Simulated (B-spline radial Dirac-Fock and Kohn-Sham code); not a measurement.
Radiative decay of the L3 hole in Ac⁶⁺

System: Ac⁶⁺, configuration [Xe] 4f14 5d10 6s2 6p3.

Input file task.json (cfg lists n, l and occupation; rrms is the nuclear radius in fm):

```json
{"items": [{
  "Z": 89,
  "q": 6,
  "cfg": [[1, 0, 2], [2, 0, 2], [2, 1, 6], [3, 0, 2], [3, 1, 6], [3, 2, 10], [4, 0, 2], [4, 1, 6], [4, 2, 10], [4, 3, 14], [5, 0, 2], [5, 1, 6], [5, 2, 10], [6, 0, 2], [6, 1, 3]],
  "A": 227,
  "rrms": 5.6697,
  "do": ["binding", "quiet", "decay"],
  "holes": ["K", "L1", "L2", "L3", "M1", "M2", "M3", "M4", "M5", "N1", "N2", "N3", "N4", "N5", "N6", "N7"]
}]}
```

Launch: `python xray_run.py task.json out`

Method: one-electron (LDA, Dirac) transition rates at Dirac-Fock energies. Computed with a radial finite-basis atomic code.

```csv
line,multipole,energy (eV),width (meV),share (%)
L3-M1,E1,10861.3,133,4.35
L3-M2,E2,11208.0,1.68,0.0548
L3-M3,E2,11948.1,1.52,0.0496
L3-M4,E1,12499.0,237,7.75
L3-M5,E1,12649.5,2080,68.1
L3-N1,E1,14595.0,33.9,1.11
L3-N4,E1,15190.3,46.3,1.51
L3-N5,E1,15225.7,422,13.8
L3-N7,E2,15563.1,2.96,0.0968
L3-O1,E1,15593.6,8.43,0.275
L3-O4,E1,15788.8,8.44,0.276
L3-O5,E1,15795.1,77.3,2.53
L3-P1,E1,15839.9,1.94,0.0634
```

The listed lines hold 100.0 % of the radiative rate. The radiative width is 3.06 eV in the length form and 3.10 eV in the velocity form; the two differ because the transition energies are not eigenvalue differences of the potential that gave the orbitals.
